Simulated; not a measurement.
C5H9O2, charge -1, singlet, geometry from GFN2-xTB of the parent state (a state made from the parent by changing its charge) (a gas-phase anion, which may not be bound at this level); B3LYP/6-31G** run with an electronic-structure code.

Input for the program:
Input:
```yaml
crystal:
  periodic: [false, false, false]
  atoms:
    - {symbol: C, position_ang: [-1.93226118, -0.87877838, -1.08309144]}
    - {symbol: C, position_ang: [-1.16615806, -0.14511909, -0.07081910]}
    - {symbol: C, position_ang: [-1.75632854, 1.22564485, 0.26526519]}
    - {symbol: O, position_ang: [0.19073755, 0.01307569, -0.54660046]}
    - {symbol: C, position_ang: [1.17683098, -0.11673203, 0.33964215]}
    - {symbol: C, position_ang: [2.51978152, 0.05901122, -0.32114520]}
    - {symbol: O, position_ang: [1.00976696, -0.36191531, 1.50618197]}
    - {symbol: H, position_ang: [-1.44871035, -1.62616847, -1.67889592]}
    - {symbol: H, position_ang: [-2.96093549, -0.64248765, -1.26083837]}
    - {symbol: H, position_ang: [-1.08549622, -0.72327435, 0.87341570]}
    - {symbol: H, position_ang: [-1.76997595, 1.85092644, -0.62406514]}
    - {symbol: H, position_ang: [-2.77012522, 1.10472935, 0.63505391]}
    - {symbol: H, position_ang: [-1.15615889, 1.71025297, 1.03154598]}
    - {symbol: H, position_ang: [2.90572232, -0.92450228, -0.58295465]}
    - {symbol: H, position_ang: [2.41993657, 0.65210946, -1.22451736]}
    - {symbol: H, position_ang: [3.21051858, 0.52497187, 0.37549431]}
basis:
  gaussian:
    orbitals: 6-31G__.json
hamiltonian:
  xc: b3lyp
total_charge: -1
```
The basis file holds 6-31G** in the JSON format of the Basis Set Exchange.

Question: What does the program print? Leave out banner, timings and long lists.

Answer: 
```
Functional definition: B3LYP
1587 factors; their error is unknown
mean field evaluation 1: about -9414.1544 eV, gradient 6.7e1 eV
mean field evaluation 2: about -9374.8413 eV, gradient 1.2e2 eV
mean field evaluation 4: about -9423.6569 eV, gradient 1.3e1 eV
mean field evaluation 8: about -9424.1390 eV, gradient 3.7e-1 eV
mean field evaluation 16: about -9424.0728 eV, gradient 2.7e-3 eV
mean field -9424.07283705 eV, -346.3282888956 hartree, gradient 2.4e-5 eV, S^2 0.000000; 0 other end points of the search recorded, 0 dependent functions left out
reference -9424.07309146 eV, -346.3282982451 hartree; 28, 28 occupied and 122, 122 virtual orbitals, 1587 factors
Total energy: -9424.07309146 eV, -346.3282982451 hartree
```
